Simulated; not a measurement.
`[AlH2][S][AlH][SiH3]` + HCl → `[SiH3][AlH][Cl]` + `[AlH2][SH]` at 400 K and 1 bar (ligand exchange at the Al–S bond).

Program: an electronic-structure code. Geometries: PBE0-D4/def2-TZVP. ΔE: electronic, gas phase. CCSD(T)/CBS is the MP2 limit (def2-TZVPP, def2-QZVPP) plus CCSD(T) − MP2 in def2-TZVPP, frozen cores. This one scheme is used for every species. One conformer a species, not always the lowest. Close contacts that the SMILES don't draw, and that count in the energies: H···Al 2.01 Å in `[AlH2][S][AlH][SiH3]`.

```tsv
species	CCSD(T)/CBS energy (Eh)	H − E (kJ/mol)	S (J/(mol·K))
`[AlH2][S][AlH][SiH3]`	-1174.55075	164.9	409.5
HCl	-460.38127	29.6	195.4
`[SiH3][AlH][Cl]`	-993.32756	113.7	366.3
`[AlH2][SH]`	-641.61836	79.4	287.5
```

H − E and S are ideal-gas, rigid-rotor, harmonic terms from PBE0-D4/def2-TZVP, for one conformer and one mirror image of each species. 1 Eh = 2625.50 kJ/mol, R = 8.31446 J/(mol·K).

Question: By hand: ΔE, ΔH, ΔS and ΔG.

Answer: ΔE = (-993.32756) + (-641.61836) − (-1174.55075) − (-460.38127) = -0.01390 Eh = -36.5 kJ/mol. Δ(H − E) = 113.7 + 79.4 − 164.9 − 29.6 = -1.4, so ΔH = -37.9 kJ/mol. ΔS = 366.3 + 287.5 − 409.5 − 195.4 = 48.9 J/(mol·K). ΔG = -37.9 − 400 × (48.9)/1000 = -57.5 kJ/mol.

Question: By hand: the equilibrium constant, and the temperature at which ΔG would vanish if ΔH and ΔS stayed fixed.

Answer: log₁₀ K = −ΔG/(RT ln 10) = 7.5. ΔH and −TΔS have one sign here, so there is no such temperature.

TΔS isn't small against ΔH here. A doubt of 5 kJ/mol in ΔE shifts log₁₀ K by 0.7 here. Other conformers and mirror images would add mixing entropy, several J/(mol·K) or more a flexible species. Modes under 60 cm⁻¹, often nearly free rotors, make the harmonic entropy too high. These are equilibria of isolated gas molecules and say nothing of rates. Largest T1 diagnostic: 0.013 (customary marks: 0.02 for closed shells, 0.045 for open ones).

Wall-clock times of runs on species here (2 to 10 atoms): PBE0-D4/def2-TZVPP single point (4 runs), 0.2 to 8.5 s each; PBE0-D4/def2-TZVP relaxation (4 runs), 0.65 s to 2.3 min each; CCSD(T)/def2-TZVPP single point (4 runs), 0.25 s to 10 min each; CCSD(T)/def2-QZVPP single point (2 runs), 0.95 to 59 s each; MP2/def2-QZVPP single point (2 runs), 16 to 48 s each; PBE0-D4/def2-TZVP vibrational analysis (4 runs), 1.5 s to 4.4 min each. They ran on 2 threads of Arm Neoverse V1 (where recorded). Some hosts were shared, and the program was a development build.
